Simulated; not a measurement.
Gas-phase electronic energies from the program, PBE0-D4/def2-TZVP geometries. CCSD(T)/CBS adds triple-zeta CCSD(T) − MP2 to the extrapolated MP2 energy (def2 sets, frozen cores). DFT in def2-TZVPP. B3LYP here is the variant with VWN-RPA as its local correlation; programs differ in this. For Ge outer-core shells are correlated without core-valence functions, which leaves a few kJ/mol of doubt a bond. Scalar relativity is left out up to krypton. Each species was taken in one conformer, which may not be the lowest.

Consider the formal exchange of groups at a C–Ge bond: `[CH3][GeH2][O]C=O` + `CBCN` → `CBC(C)N` + `O=C[O][GeH3]`.

Question: Is it downhill or uphill in electronic energy at CCSD(T)/CBS, and by how much? (An estimate is asked.)

Answer: Computed: Uphill: ΔE = +38.6 kJ/mol.

Question: What do these levels give: PBE-D4, r2SCAN-D4, B3LYP-D4, PBE, PBE0, MP2/def2-TZVPP, SCS-MP2/def2-TZVPP, CCSD/def2-TZVPP, HF/def2-QZVPP, MP2/def2-QZVPP, SCS-MP2/def2-QZVPP, HF/CBS(def2)? (Best estimate.)

Answer: Computed: PBE-D4 37.8, r2SCAN-D4 39.2, B3LYP-D4 38.5, PBE 39.5, PBE0 39.8, MP2/def2-TZVPP 39.3, SCS-MP2/def2-TZVPP 37.8, CCSD/def2-TZVPP 38.5, HF/def2-QZVPP 38.8, MP2/def2-QZVPP 39.5, SCS-MP2/def2-QZVPP 38.1, HF/CBS(def2) 38.7 kJ/mol.

Largest T1 diagnostic among the species: 0.015.

Wall-clock times of runs on species here (8 to 15 atoms): PBE-D4/def2-TZVPP single point (4 runs), 1.6 to 3.4 s each; B3LYP-D4/def2-TZVPP single point (4 runs), 2.6 to 6 s each; PBE0-D4/def2-TZVP relaxation (4 runs), 21 to 60 s each; CCSD(T)/def2-TZVPP single point (4 runs), 33 s to 15 min each. They ran on 2 to 4 threads of Arm Neoverse V1 or Intel Xeon 6975P-C. The hosts were shared, and the program was a development build.
